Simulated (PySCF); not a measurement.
C5H6N, charge +1, singlet, at a GFN2-xTB geometry. Base run: PBE/6-31G run with PySCF.

Here is a job for PySCF.
```python
from pyscf import gto, scf, dft, solvent

mol = gto.Mole()
mol.atom = '''
    N    -0.00300257   -0.00278217    1.30927041
    C     0.00324592    0.00300766   -1.41538575
    C     0.00158461    1.17076713    0.66910507
    C    -0.00464209   -1.17360018    0.66410906
    C    -0.00155375   -1.19967832   -0.71622101
    C     0.00482705    1.20271135   -0.71110135
    H     0.00572175    0.00530176   -2.49497163
    H     0.00261701    2.07147618    1.26547810
    H    -0.00840101   -2.07683562    1.25663777
    H    -0.00287879   -2.14464987   -1.23615694
    H     0.00852759    2.14988403   -1.22700500
    H    -0.00533904   -0.00494713    2.32808872
'''
mol.basis = '6-31g'
mol.charge = 1
mol.verbose = 4
mol.build()

mf = dft.RKS(mol)
mf.xc = 'pbe'
mf.kernel()
```

The base run was repeated with changes; each row names its change, and settings that it needs were set with it.

```csv
change,ΔE vs base (kcal/mol),HOMO-LUMO gap (eV)
base,0.000,4.67
model = ddCOSMO; solvent = water,-53.94,4.69
model = IEF-PCM; solvent = water; lebedev_order = 41,-58.35,4.70
model = IEF-PCM; solvent = tetrahydrofuran,-50.94,4.69
model = IEF-PCM; solvent = water; vdw_scale = 1.1,-63.2,4.71
model = IEF-PCM; solvent = water,-58.29,4.70
model = IEF-PCM; solvent = water; vdw_scale = 1.0,-70.0,4.71
model = IEF-PCM; solvent = water; lebedev_order = 11,-57.81,4.70
model = IEF-PCM; solvent = dimethylsulfoxide,-57.77,4.70
model = IEF-PCM; solvent = water; r_probe = 0.5,-47.37,4.68
model = C-PCM; solvent = water,-58.31,4.70
model = IEF-PCM; solvent = water; vdw_scale = 1.4,-51.33,4.69
```

The base is the gas phase, so ΔE is the electrostatic part of solvation at a fixed geometry, without cavity and dispersion terms.
